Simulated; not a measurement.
Reactions of CH₃AlF₂O (`C[O][Al]([F])[F]`).

Computed with an electronic-structure code on PBE0-D4/def2-TZVP structures; ΔE is electronic, products minus reactants. CBS: MP2 limit from def2 TZ/QZ plus the TZ coupled-cluster correction, frozen cores. This one scheme is used for every species. Elements past krypton have def2 core potentials. For Br, I, Se, Sn, W outer-core shells are correlated without core-valence functions, which leaves a few kJ/mol of doubt a bond. Scalar relativity is left out up to krypton. One conformer a species, not always the lowest.

```json
{"reaction": "`C[O][Al]([F])[F]` + `CCOC=O` → `CC[O][Al]([F])[F]` + `COC=O`", "CCSD(T)/CBS(def2) (eV)": "-0.02"}
{"reaction": "`C[O][Al]([F])[F]` + H₂O → `C[O][Al]([OH])[F]` + H–F", "CCSD(T)/CBS(def2) (eV)": "?"}
{"reaction": "`C[O][Al]([F])[F]` + HI → `[F][Al]([F])[I]` + CH₃OH", "CCSD(T)/CBS(def2) (eV)": "-0.18"}
{"reaction": "`C[O][Al]([F])[F]` + `N=C(Cl)Br` → `C[O][Al]([F])[Br]` + `N=C(F)Cl`", "CCSD(T)/CBS(def2) (eV)": "0.21"}
{"reaction": "`C[O][Al]([F])[F]` + `C[Se]BCl` → `C[Se][Al]([F])[F]` + `COBCl`", "CCSD(T)/CBS(def2) (eV)": "-0.50"}
{"reaction": "`C[O][Al]([F])[F]` + `[CH3][W](=[O])([OH])=[S]` → `C[O][Al]([OH])[F]` + `[CH3][W](=[O])([F])=[S]`", "CCSD(T)/CBS(def2) (eV)": "0.30"}
{"reaction": "`C[O][Al]([F])[F]` + `C[Si](C)(C)C` → `C[Si](C)(C)[Al]([F])[F]` + `COC`", "CCSD(T)/CBS(def2) (eV)": "?"}
{"reaction": "`C[O][Al]([F])[F]` + `[OH][SnH2][F]` → `C[O][SnH2][F]` + `[OH][Al]([F])[F]`", "CCSD(T)/CBS(def2) (eV)": "-0.04"}
{"reaction": "`C[O][Al]([F])[F]` + `C[S][SnH2][CH3]` → `C[O][AlH][F]` + `C[S][SnH]([CH3])[F]`", "CCSD(T)/CBS(def2) (eV)": "?"}
{"reaction": "`C[O][Al]([F])[F]` + `[SiH3][AlH][S][SiH3]` → `[F][Al]([F])[SiH3]` + `C[O][AlH][S][SiH3]`", "CCSD(T)/CBS(def2) (eV)": "-0.11"}
```

(1) Fill in the missing values. (Estimate.)

Largest T1 diagnostic: 0.023, for `[CH3][W](=[O])([F])=[S]`.

## Answers

(1) Computed: `C[O][Al]([F])[F]` + H₂O → `C[O][Al]([OH])[F]` + H–F: +0.47 eV; `C[O][Al]([F])[F]` + `C[Si](C)(C)C` → `C[Si](C)(C)[Al]([F])[F]` + `COC`: +2.16 eV; `C[O][Al]([F])[F]` + `C[S][SnH2][CH3]` → `C[O][AlH][F]` + `C[S][SnH]([CH3])[F]`: +1.05 eV.

Wall times of runs on species here (2 to 17 atoms): PBE0-D4/def2-TZVP relaxation (30 runs), 0.76 to 78 s each on 2 to 4 threads, plus one NVIDIA H100 GPU for 3 of the runs; PBE0-D4/def2-TZVP vibrational analysis (26 runs), 0.8 s to 4 min each on 2 to 4 threads, plus one NVIDIA H100 GPU for 2 of the runs. They ran on various AMD EPYC and Arm Neoverse processors (where recorded). Some hosts and some GPUs were shared with other jobs. The program was a development build.
